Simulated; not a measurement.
Frontier orbitals of C3H10N2O2W (`C[N]=[W]([OH])(=[N]C)[O]C`).

The species carries charge 0 and has multiplicity 1. Correlated methods include outer-core shells of W, which these sets cover unevenly. W: def2 effective core potential. The structure was optimised at the PBE0-D4/def2-TZVP level. It is one conformer, not always the lowest. Basis def2-TZVPP.

A caution on the coupled-cluster cation, which keeps the state that its UHF reference found: spin contamination of the cation.

| functional | HOMO (eV) | LUMO (eV) | gap (eV) |
| --- | --- | --- | --- |
| LDA (SPW92) | -5.50 | -1.21 | 4.29 |
| PBE | -5.34 | -1.00 | 4.34 |
| r2SCAN | -5.59 | -0.87 | 4.72 |
| PBE0 | -6.61 | -0.20 | 6.41 |
| CAM-B3LYP | -7.93 | 0.78 | 8.71 |
| LC-ωPBE | -9.20 | 1.96 | 11.16 |
| ωB97M-V | -8.82 | 1.42 | 10.24 |
| HF | -9.63 | 2.56 | 12.19 |

**Question.** What is the vertical ionisation energy at frozen-core CCSD(T)/def2-TZVPP? (An estimate is asked.)

**Answer.** The program gave: 8.53 eV (T1 of the cation 0.039).

Against PBE, PBE0 changes HOMO and LUMO by −1.27 and +0.80 eV, ωB97M-V by −3.47 and +2.43 eV. A gap of 4.34 eV thus becomes 10.24 eV for the same molecule, so an orbital gap means little without its functional. A positive LUMO is unbound and depends on the basis. −ε(HOMO) differs from that ionisation energy by −3.19 eV with PBE and +0.29 eV with ωB97M-V.

LC-ωPBE has ω = 0.4 bohr⁻¹.

Wall times of runs on this molecule (18 atoms): wB97M-V/def2-TZVPP single point, 5.5 s; LC-wPBE/def2-TZVPP single point, 7.5 s; PBE0-D4/def2-TZVPP single point, 13 s; B97M-V/def2-TZVPP single point, 13 s; CCSD(T)/def2-TZVPP single point, 36 s; PBE0-D4/def2-TZVP relaxation, 63 s. They ran on one NVIDIA H100 GPU, with 4 threads of AMD EPYC 7R13. The hosts and some GPUs were shared, so the times are rough. The program was a development build.
